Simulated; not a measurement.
Consider the cleavage of the Al–Ge bond: `[CH3][AlH][GeH2][CH3]` + `N=C=O` → `[CH3][AlH][N]=C=O` + `[CH3][GeH3]`.

Gas-phase electronic energies from the program, PBE0-D4/def2-TZVP geometries. CCSD(T)/CBS is the MP2 limit (def2-TZVPP, def2-QZVPP) plus CCSD(T) − MP2 in def2-TZVPP, frozen cores. This one scheme is used for every species. DFT in def2-TZVPP. B3LYP here is the variant with VWN-RPA as its local correlation; programs differ in this. For Ge outer-core shells are correlated without core-valence functions, which leaves a few kJ/mol of doubt a bond. Scalar relativity is left out up to krypton. Each species was taken in one conformer, which may not be the lowest.

```tsv
level	ΔE (kcal/mol)	difference from CCSD(T)/CBS
PBE-D4	-27.1	4.4
r2SCAN-D4	-31.3	0.2
PBE0-D4	-29.1	2.4
ωB97X-V	-32.2	-0.7
ωB97M-V	-32.3	-0.8
B2PLYP	-33.2	-1.7
B3LYP	-32.5	-1.0
HF/def2-TZVPP	-38.2	-6.7
MP2/def2-TZVPP	-33.5	-2.0
SCS-MP2/def2-TZVPP	-34.0	-2.5
CCSD/def2-TZVPP	-32.7	-1.2
CCSD(T)/def2-TZVPP	-31.8	-0.3
HF/def2-QZVPP	-38.6	-7.1
MP2/def2-QZVPP	-33.4	-1.9
HF/CBS(def2)	-38.6	-7.1
CCSD/CBS(def2)	-32.4	-0.9
CCSD(T)/CBS	-31.5	0
```

Largest T1 diagnostic among the species: 0.018.

In def2-TZVPP, CCSD(T) changes the Hartree–Fock value by +6.4 kcal/mol (the triples alone add +0.9 kcal/mol) and MP2 changes it by +4.7 kcal/mol. From PBE to PBE0 (25 % exact exchange), in def2-TZVPP and without D4, ΔE moves by −2.0 kcal/mol.

CCSD(T)/CBS has its own doubt, a few kJ/mol and more with outer-core shells, so smaller differences from it don't rank the levels.

Wall-clock times of runs on species here (4 to 13 atoms): PBE-D4/def2-TZVPP single point (4 runs), 1.2 to 3.2 s each on 2 to 4 threads; B97M-V/def2-TZVPP single point (3 runs), 3.7 to 8 s each on 2 threads; MP2/def2-QZVPP single point (3 runs), 13 to 33 s each on 2 to 4 threads; PBE0-D4/def2-TZVP vibrational analysis (3 runs), 16 to 87 s each on 2 threads. The processor was Arm Neoverse V1 (where recorded). Some hosts were shared with other jobs. The program was a development build.
